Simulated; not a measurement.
Breaking the Al1–H2 bond in AlH5O (SMILES O.[AlH3]) (multiplicity 1 held, fragments rigid). Energies count from the point at 1.590 Å.
Geometry at that point (charge 0, multiplicity 1):
```xyz
7

Al    -0.69795     0.35568    -0.10877
H     -0.93568     0.85943     1.38026
H     -0.19695     1.43628    -1.17086
H     -1.50817    -0.89128    -0.67101
O      1.06451    -0.61188     0.22513
H      1.76119    -0.07063     0.61838
H      1.43683    -1.06252    -0.54379
```

R- and RO- levels are restricted; in cc, def2 and unpolarised 6-31G sets they are followed outwards from rest. Active spaces are followed from a long bond inwards. Levels need not reach the same state.

Correlated levels freeze the cores.

The values were computed with an electronic-structure code (Gaussian orbitals).

Energies in kcal/mol.

| R (Å) | R-HF/cc-pV(D+d)Z | R-CCSD(T)/cc-pV(D+d)Z | FIC-MRCISD on CASSCF(2,2)/cc-pV(D+d)Z | FIC-MRCISD+Q on CASSCF(2,2)/cc-pV(D+d)Z |
|---|---|---|---|---|
| 1.272 | 24.8 | 24.2 | 24.3 | 24.1 |
| 1.431 | 5.0 | 4.8 | 4.9 | 4.8 |
| 1.590 | 0.0 | 0.0 | 0.0 | 0.0 |
| 1.749 | 3.1 | 3.0 | 2.9 | 3.0 |
| 1.908 | 10.6 | 10.1 | 9.8 | 10.1 |
| 2.146 | 25.4 | 23.8 | 23.2 | 23.8 |
| 2.385 | 41.4 | 38.0 | 37.1 | 37.9 |
| 2.782 | 66.5 | 58.3 | 57.1 | 58.1 |
| 3.180 | 88.2 | 72.5 | 71.3 | 72.3 |
| 3.657 | 109.5 | 81.2 | 81.0 | 82.0 |
| 4.292 | 131.3 | 82.0 | 85.8 | 86.8 |
| 5.087 | 150.2 | 76.9 | 87.0 | 88.1 |

Doubts at one or more of the structures used: a restricted determinant that unrestricted orbitals would lower (R-HF/cc-pV(D+d)Z, R-CCSD(T)/cc-pV(D+d)Z); other coupled-cluster roots lie near (R-CCSD(T)/cc-pV(D+d)Z); T1 above 0.05 (R-CCSD(T)/cc-pV(D+d)Z).

The program is an electronic-structure code.
